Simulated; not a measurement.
C2H8NO2Y (`C[O][Y]([NH2])[O]C`). Charge 0, multiplicity 1. Y takes the def2 core potential.

```tsv
atom	x (Å)	y (Å)	z (Å)
C1	-0.8832	2.7730	-1.2419
O2	-0.7442	1.4545	-0.8434
Y3	-0.4003	-0.4314	-0.1725
N4	-1.7894	-1.9587	-0.7892
O5	1.1396	-1.0071	1.0200
C6	2.2188	-1.3124	1.8315
H7	-1.9121	3.1286	-1.0960
H8	-0.6437	2.8960	-2.3068
H9	-0.2194	3.4413	-0.6762
H10	-2.6033	-1.8391	-1.3806
H11	-1.7615	-2.9418	-0.5458
H12	3.1710	-1.1869	1.2984
H13	2.1745	-2.3516	2.1847
H14	2.2533	-0.6643	2.7178
```

(1) List the harmonic frequencies (cm⁻¹, unscaled) at PBE0-D4/def2-TZVP. (Best estimate.)

Answers

(1) Computed: 18i, 23, 33, 55, 88, 131, 148, 168, 179, 344, 404, 435, 494, 528, 558, 1181, 1182, 1182, 1183, 1193, 1219, 1477, 1479, 1490, 1491, 1492, 1493, 1554, 2978, 2980, 3033, 3034, 3035, 3036, 3534, 3618.

Wall times of runs on this molecule (14 atoms): PBE0-D4/def2-TZVP relaxation, 4.2 min; PBE0-D4/def2-TZVP vibrational analysis, 6 min. They ran on 4 threads of Arm Neoverse V1. The hosts were shared with other jobs. The program was a development build.
